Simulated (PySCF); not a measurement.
Structure problem from calculated spectra and properties.

Formula: C5H9F3.

| Property | Result |
| --- | --- |
| Dipole | 3.53 D [PBE0/def2-SVPD] |
| 1H NMR | chemical shifts (computed TMS as zero) by class: 6.60 (1 H), 4.83 (1 H), 4.41 (1 H), 2.16 (1 H), 2.02 (1 H), 1.66 (1 H), 0.89 (3 H) ppm [GIAO PBE0/pcSseg-1] |
| Rotational structure | rotational constants A, B, C: 2.626, 1.261, 1.039 GHz [GFN2-xTB] |
| NMR, other nuclei | isotropic shieldings of nuclei other than C and H, by class: 306 (1 F), 317 (1 F), 413 (1 F) ppm [GIAO PBE0/pcSseg-1] |
| UV, first state | lowest singlet excitation: 8.82 eV (141 nm, f = 0.013) [TDDFT PBE0/def2-SVPD] |
| Triplet | lowest triplet excitation (Tamm–Dancoff): 8.67 eV [TDA PBE0/def2-SVPD] |
| Polarisability | 63.8 au [PBE0/def2-SVPD] |
| UV, strongest line | among the 6 lowest singlet transitions: S2 at 9.05 eV (137 nm, f = 0.045) [TDDFT PBE0/def2-SVPD] |
| 13C NMR | chemical shifts (computed TMS as zero) by class: 122.4 (1 C), 94.8 (1 C), 48.0 (1 C), 33.5 (1 C), 18.1 (1 C) ppm [GIAO PBE0/pcSseg-1] |

Electronic properties: PySCF, gas phase, density fitting. Levels stand in brackets. NMR shifts are as computed; neighbouring signals can stand in another order in a measured spectrum. Geometry: GFN2-xTB, one conformer, isolated molecule. NMR values are class means; diastereotopic atoms form classes of their own.

Question: Propose a structure and show how it fits.

Answer: Numbering: `[CH3:1][C@@H:2]([CH2:3][F:4])[CH2:5][CH:6]([F:7])[F:8]`. Its formula, C5H9F3, gives 0 degrees of unsaturation, so no ring and no π bond. 5 carbons fall into 5 classes; from least to most shielded: CHF2 carbon [C6] (122.4 ppm), sp3 C–F carbon [C3] (94.8 ppm), chain CH2 carbon [C5] (48.0 ppm), sp3 CH carbon [C2] (33.5 ppm), methyl carbon [C1] (18.1 ppm). Hydrogen classes from least to most shielded: 1 H on a CHF2 carbon, C6 (6.60 ppm), 1 H on an sp3 C–F carbon, C3 (4.83 ppm), 1 H on an sp3 C–F carbon, C3 (4.41 ppm), 1 H on an sp3 CH carbon, C2 (2.16 ppm), 1 H on a chain CH2 carbon, C5 (2.02 ppm), 1 H on a chain CH2 carbon, C5 (1.66 ppm), 3 H on a methyl carbon, C1 (0.89 ppm). The other shieldings belong to: 306 ppm, fluorine of a CF2 group [F7]; 317 ppm, fluorine of a CF2 group [F8]; 413 ppm, alkyl fluorine [F4]. The optimised geometry has point group C1 and is an asymmetric top. Structure: `C[C@@H](CF)CC(F)F`. Computed isomers that give other values at the same levels: `CCCCC(F)(F)F` (rotational constant A: 4.585 GHz; this holds for the one conformer computed); `CC[C@H](C)C(F)(F)F` (13C chemical shifts (computed TMS as zero) by class: 137.6 (1 C), 45.0 (1 C), 26.1 (1 C), 13.4 (1 C), 13.3 (1 C) ppm); `CC(C)(CF)C(F)F` (13C chemical shifts (computed TMS as zero) by class: 123.8 (1 C), 90.5 (1 C), 43.9 (1 C), 17.5 (2 C) ppm). The assignments are read from this structure; whether some other isomer fits the data as well wasn't checked. The mirror image fits equally.

The values belong to the conformer `[CH3:1][C@@H:2]([CH2:3][F:4])[CH2:5][CH:6]([F:7])[F:8]`: C1–C2–C3–F4 -170°, C1–C2–C5–C6 163°, C2–C5–C6–F7 176°.

Wall-clock times with 17 atoms in the input: PBE0/pcSseg-1 NMR shielding (3 runs), 26 to 75 s each; TDDFT PBE0/def2-SVPD (2 runs), 63 to 76 s each. They ran on one thread of Arm Neoverse V1 or Intel Xeon at 2.5 GHz (where recorded). Each time covers all that its run computed. Some hosts were shared with other jobs, which can slow a run.
